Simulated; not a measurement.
Reaction (redistribution): `O[SiH]1C[SiH2]O1` + `C[BH][ZnH]` → `C1[SiH2]O[SiH2]1` + `C[BH][Zn][OH]`

Isolated molecules relaxed with PBE0-D4/def2-TZVP; ΔE leaves out vibrations. CBS: MP2 limit from def2 TZ/QZ plus the TZ coupled-cluster correction, frozen cores. Functionals use def2-TZVPP. B3LYP here is the variant with VWN-RPA as its local correlation; programs differ in this. Scalar relativity is left out up to krypton. One conformer a species, not always the lowest.

`O[SiH]1C[SiH2]O1`:

Cartesian coordinates in Å:
```
O 0.524 -2.317 -0.060
Si 0.573 -0.772 -0.584
C -0.992 0.273 -0.433
Si 0.101 1.311 0.690
O 1.384 0.257 0.452
H 0.254 -2.488 0.844
H 1.199 -0.851 -1.920
H -1.845 -0.217 0.037
H -1.320 0.754 -1.356
H 0.416 2.679 0.209
H -0.294 1.370 2.121
```

`C[BH][ZnH]`:

Cartesian coordinates in Å:
```
C -0.793 -0.469 0.764
B 0.408 -0.414 -0.224
Zn 0.990 1.249 -1.343
H -1.566 0.293 0.657
H -1.252 -1.456 0.870
H -0.302 -0.277 1.737
H 1.083 -1.412 -0.274
H 1.432 2.487 -2.187
```

`C1[SiH2]O[SiH2]1`:

```xyz
10

C     0.870    0.531    0.139
Si   -0.333   -0.516    1.148
O    -1.284   -0.784   -0.205
Si   -0.332    0.110   -1.254
H     0.926    1.584    0.414
H     1.877    0.127    0.034
H     0.215   -1.782    1.698
H    -1.079    0.200    2.214
H     0.217   -0.726   -2.352
H    -1.076    1.256   -1.835
```

`C[BH][Zn][OH]`:

Cartesian coordinates in Å:
```
C 1.017 -0.784 -1.085
B -0.311 -0.641 -0.293
Zn -0.781 0.927 0.939
O -1.094 2.347 1.979
H 0.934 -1.367 -2.006
H 1.591 0.125 -1.265
H 1.629 -1.406 -0.405
H -1.083 -1.561 -0.360
H -1.901 2.359 2.495
```

```
         level  ΔE (eV)
       PBE0-D4     0.57
         B3LYP     0.52
MP2/def2-TZVPP     0.52
 MP2/CBS(def2)     0.46
```

**Question.** What does CCSD(T)/CBS give? (An estimate is asked.)

**Answer.** The program gave: +0.51 eV. The listed levels differ from it by 0.06, 0.01, 0.01, -0.05 eV.

Largest T1 diagnostic among the species: 0.016.

From PBE to PBE0 (25 % exact exchange), in def2-TZVPP and without D4, ΔE moves by +0.10 eV. In def2-TZVPP, CCSD(T) changes the Hartree–Fock value by −0.13 eV (the triples alone add −0.02 eV) and MP2 changes it by −0.17 eV.

CCSD(T)/CBS has its own doubt, a few kJ/mol, so smaller differences from it don't rank the levels.

Wall-clock times of runs on species here (8 to 11 atoms): PBE0-D4/def2-TZVPP single point (4 runs), 1.6 to 4.7 s each; PBE0-D4/def2-TZVP relaxation (4 runs), 23 to 32 s each; CCSD(T)/def2-TZVPP single point (2 runs), 44 s to 2 min each; PBE0-D4/def2-TZVP vibrational analysis (3 runs), 66 s to 1.7 min each. They ran on 2 to 4 threads of various Arm Neoverse and Intel Xeon processors. The hosts were shared with other jobs. The program was a development build.
